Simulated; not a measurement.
Md4+, 97 electrons, occupied as [Rn] 5f11. Calculated with a radial shooting solver on a logarithmic mesh with Libxc functionals: scalar-relativistic Kohn-Sham, revPBE, spin-polarised, spherical densities, point nucleus; open shells are filled with parallel spins first (spin-orbit coupling, left out, can overturn this in heavy ions).

Radial electron density D(r) = 4 pi r^2 rho(r):

r (bohr),D(r) (e/bohr),spin D(r)
0.0006644,23.21,-0.0000157
0.0008933,32.98,-0.0000221
0.001191,45.69,-0.0000301
0.001589,62.00,-0.0000398
0.002136,82.40,-0.0000511
0.002849,104.7,-0.0000620
0.0038,126.6,-0.0000707
0.00511,144.2,-0.0000754
0.006815,151.2,-0.0000778
0.00909,146.1,-0.0000909
0.01212,134.4,-0.000147
0.0163,131.6,-0.000309
0.02174,153.1,-0.000624
0.029,189.7,-0.00105
0.03898,203.5,-0.000780
0.05199,177.0,0.00528
0.06935,163.3,0.0397
0.09324,194.4,0.174
0.1244,184.9,0.492
0.1659,133.4,0.917
0.223,144.0,0.961
0.2974,134.1,0.302
0.3967,71.16,0.0734
0.5333,53.77,1.67
0.7113,46.65,3.49
0.9487,28.29,3.31
1.276,16.01,1.73
1.701,7.019,0.513
2.269,1.642,0.0740
3.051,0.1570,0.00370
4.069,0.005270,0.0000413

D(r) has 5 maxima, at r = 0.00692, 0.0369, 0.104, 0.251, 0.555 bohr, and minima at 0.0148, 0.0650, 0.181, 0.521 bohr, inside which lie 1.81, 10.70, 30.23, 63.94 electrons.

The run behind this took 0.5 s of wall time on one thread of Arm Neoverse N1. The host was shared, so the time is rough.
